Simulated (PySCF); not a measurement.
## NMR parameters of Si(vinyl)2(NMeEt)2

Si(vinyl)2(NMeEt)2, C10H22N2Si, point group C1.

Geometry (Å), atoms numbered from 1 in this order:
```xyz
35

Si    0.5734   -0.1562    0.3267
C     0.5523   -0.1604    2.2013
C     0.0019    0.8461    2.8916
H     1.0259   -0.9709    2.7722
H    -0.4722    1.6914    2.3787
H    -0.0014    0.8788    3.9873
C     2.3533   -0.1169   -0.2617
C     3.4063    0.0606    0.5453
H     2.5511   -0.2714   -1.3322
H     3.2815    0.2261    1.6221
H     4.4393    0.0520    0.1774
N    -0.2167    1.2397   -0.3495
C    -1.6524    1.3101   -0.4538
C     0.4908    2.4498   -0.7084
C     0.5447    2.7181   -2.2071
H    -2.0802    2.1035    0.1918
H    -1.9931    1.5116   -1.4871
H    -2.0988    0.3524   -0.1489
H     0.0272    3.3178   -0.1964
H     1.5193    2.3865   -0.3195
H     1.0679    3.6637   -2.4191
H     1.0791    1.9070   -2.7262
H    -0.4625    2.7918   -2.6455
N    -0.2659   -1.5721   -0.2279
C    -0.4773   -1.7645   -1.6400
C    -0.7633   -2.6275    0.6260
C    -2.2657   -2.5718    0.8745
H     0.0256   -2.6774   -2.0153
H    -1.5494   -1.8477   -1.9034
H    -0.0824   -0.9060   -2.2050
H    -0.4965   -3.6081    0.1844
H    -0.2419   -2.5877    1.5951
H    -2.6036   -3.4357    1.4681
H    -2.5298   -1.6547    1.4239
H    -2.8316   -2.5747   -0.0702
```

GIAO calculations in PySCF 2.14 on the PBE0-D3(BJ)/def2-SVP structure: isolated species, non-relativistic, equivalent atoms averaged; basis pcSseg-1.

Question: Give the isotropic shieldings (ppm) with PBE0, wB97X-D.

Answer: 
```json
{"atoms": "Si1", "environment": "silicon bonded to 2 C, 2 N", "PBE0": "367.7", "wB97X-D": "366.5"}
{"atoms": "N12/N24", "environment": "nitrogen bonded to 2 C, Si", "PBE0": "227.8", "wB97X-D": "231.7"}
{"atoms": "C3/C8", "environment": "carbon bonded to C, 2 H", "PBE0": "39.6", "wB97X-D": "39.1"}
{"atoms": "C2/C7", "environment": "carbon bonded to C, Si, H", "PBE0": "40.2", "wB97X-D": "39.9"}
{"atoms": "C14/C26", "environment": "carbon bonded to C, N, 2 H", "PBE0": "138.8", "wB97X-D": "139.5"}
{"atoms": "C13/C25", "environment": "carbon bonded to N, 3 H", "PBE0": "151.1", "wB97X-D": "151.0"}
{"atoms": "C15/C27", "environment": "carbon bonded to C, 3 H", "PBE0": "169.6", "wB97X-D": "169.2"}
{"atoms": "H4/H9", "environment": "hydrogen on a carbon bonded to C, Si", "PBE0": "24.81", "wB97X-D": "24.97"}
{"atoms": "H5/H6/H10/H11", "environment": "hydrogen on a carbon bonded to C", "PBE0": "25.09", "wB97X-D": "25.22"}
{"atoms": "H19/H20/H31/H32", "environment": "hydrogen on a carbon bonded to C, N", "PBE0": "28.55", "wB97X-D": "28.74"}
{"atoms": "H16/H17/H18/H28/H29/H30", "environment": "hydrogen on a carbon bonded to N", "PBE0": "28.68", "wB97X-D": "28.82"}
{"atoms": "H21/H22/H23/H33/H34/H35", "environment": "hydrogen on a carbon bonded to C", "PBE0": "30.30", "wB97X-D": "30.40"}
{"atoms": "HOMO–LUMO gap (eV)", "environment": "–", "PBE0": "5.69", "wB97X-D": "9.37"}
```

Question: And the chemical shifts, against references computed in the same way?

Answer: 
```tsv
atoms	nucleus, reference	PBE0	wB97X-D
Si1	29Si, TMS	-15.7	-13.5
N12/N24	15N, NH3	37.9	32.3
C3/C8	13C, TMS	144.8	145.4
C2/C7	13C, TMS	144.2	144.6
C14/C26	13C, TMS	45.6	45.0
C13/C25	13C, TMS	33.3	33.6
C15/C27	13C, TMS	14.8	15.4
H4/H9	1H, TMS	6.46	6.41
H5/H6/H10/H11	1H, TMS	6.18	6.16
H19/H20/H31/H32	1H, TMS	2.71	2.64
H16/H17/H18/H28/H29/H30	1H, TMS	2.58	2.56
H21/H22/H23/H33/H34/H35	1H, TMS	0.97	0.98
```

Question: Which part of the shielding of Si1 depends on the functional?

Answer: Diamagnetic: PBE0 889, wB97X-D 889 ppm; paramagnetic: PBE0 -522, wB97X-D -523 ppm. The diamagnetic part, set mainly by inner electrons, hardly moves; the paramagnetic part goes with low-lying magnetically allowed excitations and carries the spread.

Experimental scales use liquid or dissolved standards, which lie at an offset from isolated NH3 (liquid NH3: subtract about 20 ppm).

Wall times with 35 atoms in the input: wB97X-D/pcSseg-1 NMR shielding, 82 s; PBE0/pcSseg-1 NMR shielding, 84 s. They ran on 2 threads of Intel Xeon 6975P-C. Each time covers all that its run computed. The hosts were shared with other jobs, which can slow a run.
